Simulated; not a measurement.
The numbers below are computed, except where a source is named.
All-electron atom: Eu V in [Kr] 4d10 4f5 5s2 5p5 6p1 (not the ground configuration).

Code: a radial shooting solver on a logarithmic mesh with Libxc functionals. Model: Dirac Kohn-Sham, LDA (Slater exchange, VWN5 correlation), spin-unpolarised, spherical densities, finite nucleus; open shells fill j = l - 1/2 first; Fermi nuclear charge, rms radius 5.1115 fm.

Energy parts (eV):
total: -294957.75
kinetic: 320624.43
electron-nucleus: -720575.35
Hartree: 111347.52
exchange-correlation: -6354.35

Orbitals (lengths in bohr, moments of r in powers of bohr):
orbital  occ.  eigenvalue (eV)      <r^2>
1s1/2       2        -48326.02  0.0006803
2s1/2       2        -7983.581    0.01064
2p1/2       2        -7580.642   0.007731
2p3/2       4        -6933.496   0.008969
3s1/2       2        -1804.523    0.07125
3p1/2       2        -1629.961    0.06645
3p3/2       4        -1498.141    0.07360
3d3/2       4        -1194.617    0.05894
3d5/2       6        -1165.916    0.06095
4s1/2       2        -405.7595     0.3600
4p1/2       2        -338.1956     0.3788
4p3/2       4        -308.6353     0.4175
4d3/2       4        -196.9420     0.4773
4d5/2       6        -191.5807     0.4922
4f5/2       5         -59.9285     0.8154
4f7/2       0         -59.1788     0.8307
5s1/2       2         -94.9965      1.902
5p1/2       2         -74.9494      2.277
5p3/2       3         -70.0243      2.509
5d3/2       0         -41.8289      4.073
5d5/2       0         -41.2131      4.186
5f5/2       0         -19.1412      12.44
5f7/2       0         -19.0928      12.52
6s1/2       0         -34.6189      8.786
6p1/2       1         -28.7868      10.92
6p3/2       0         -27.6649      11.72
7p1/2       0         -15.0776      33.64
7p3/2       0         -14.6077      35.62

The highest occupied level is 6p1/2 at -28.787 eV. The configuration is held as typed, so some empty levels lie below it. The density falls to 0.001 e/bohr^3 at r = 4.14 bohr. Summed over all electrons, <r^2> = 40.14 bohr^2, which gives a Langevin (diamagnetic) susceptibility term of -31.8 x 10^-6 cm^3/mol.

The calculation behind this took 0.19 s on one thread (processor not recorded).
